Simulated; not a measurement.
Program: an electronic-structure code.

Input file:

```yaml
crystal:
  periodic: [false, false, false]
  atoms:
    - { symbol: B, position_ang: [-0.413652, 1.963936, -0.0385] }
    - { symbol: O, position_ang: [-0.253833, 0.77779, 0.621209] }
    - { symbol: C, position_ang: [0.065926, -0.503814, 0.216495] }
    - { symbol: C, position_ang: [-0.126455, -1.503533, 1.064291] }
    - { symbol: "N", position_ang: [0.548166, -0.600811, -1.070605] }
    - { symbol: H, position_ang: [-0.731652, 2.893794, 0.615806] }
    - { symbol: H, position_ang: [-0.225639, 2.054306, -1.207589] }
    - { symbol: H, position_ang: [0.14289, -2.508004, 0.809639] }
    - { symbol: H, position_ang: [-0.564626, -1.31581, 2.019724] }
    - { symbol: H, position_ang: [0.934753, 0.179386, -1.539046] }
    - { symbol: H, position_ang: [0.689623, -1.494239, -1.470925] }
basis:
  gaussian: { orbitals: "6-31G" }
hamiltonian:
  xc: hf
md:
  timestep: 0.5
  n_steps: 25
  ensemble: npt_langevin
  temperature: 100.0
  initial_velocities: maxwell_boltzmann
  seed: 409879
  friction: 0.02
  pressure: 1.0
```

Run as:

```bash
$ dft run input.yaml --threads 1 --pin off --max-ram 2048MiB --backend cpu --events-out ev --progress --plain --runs-dir out
```

Question: What does the program answer?

Answer: The input was rejected before any iteration.

```
Error: invalid value for `basis.gaussian`: such a run doesn't read md.pressure; remove what it names
```

Timing: the run behind this (11 atoms in its input) lasted 0.02 s of wall time on one thread of Arm Neoverse V1. The host was shared with other jobs. The program was a development build.
